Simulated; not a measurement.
Program: an electronic-structure code.

Input:

```yaml
crystal:
  periodic: [false, false, false]
  atoms:
    - { symbol: Sn, position_ang: [0.152434, -0.179285, 0.365781] }
    - { symbol: H, position_ang: [-0.441787, -0.350558, 1.964768] }
    - { symbol: C, position_ang: [2.279397, 0.081938, 0.283118] }
    - { symbol: H, position_ang: [2.793776, -0.765746, 0.736474] }
    - { symbol: H, position_ang: [2.598529, 0.174801, -0.755037] }
    - { symbol: H, position_ang: [2.559463, 0.990226, 0.816841] }
    - { symbol: O, position_ang: [-0.574286, 1.498942, -0.381167] }
    - { symbol: H, position_ang: [-1.508381, 1.574875, -0.493076] }
    - { symbol: H, position_ang: [-0.407846, -1.476994, -0.605203] }
basis:
  gaussian: { orbitals: def2-SVP }
hamiltonian:
  xc: hf
neb:
  order_check: false
  images: 5
  f_tol: 0.05
  max_iterations: 8
  final_atoms:
    - { symbol: Sn, position_ang: [-2.43796001, -0.29478084, -0.10495549] }
    - { symbol: H, position_ang: [2.64995838, -0.13637787, 2.12765504] }
    - { symbol: C, position_ang: [2.72427785, 0.29348113, 1.12829401] }
    - { symbol: H, position_ang: [3.28109188, -0.38842625, 0.48459362] }
    - { symbol: H, position_ang: [1.7261192, 0.45245433, 0.72224476] }
    - { symbol: H, position_ang: [3.25266893, 1.24535892, 1.18566629] }
    - { symbol: O, position_ang: [-0.72401643, 0.62930831, -0.47939255] }
    - { symbol: H, position_ang: [-0.35780651, 0.61604375, -1.35075777] }
    - { symbol: H, position_ang: [-2.66303428, -0.86886249, -1.78084892] }
  initial_path: idpp
  relax_end_points: true
```

Run as:

```bash
$ dft run input.yaml --threads 1 --pin off --max-ram 2048MiB --backend cpu --events-out ev --progress --plain --runs-dir out
```

**Question.** Does this input run?

**Answer.** The input was rejected before any iteration.

```
Error: invalid value for `basis.gaussian`: such a run doesn't read neb.relax_end_points; remove what it names
```

The run behind this (9 atoms in its input) lasted 0.03 s of wall time on one thread of Arm Neoverse V1. The host was shared, and the program was a development build.
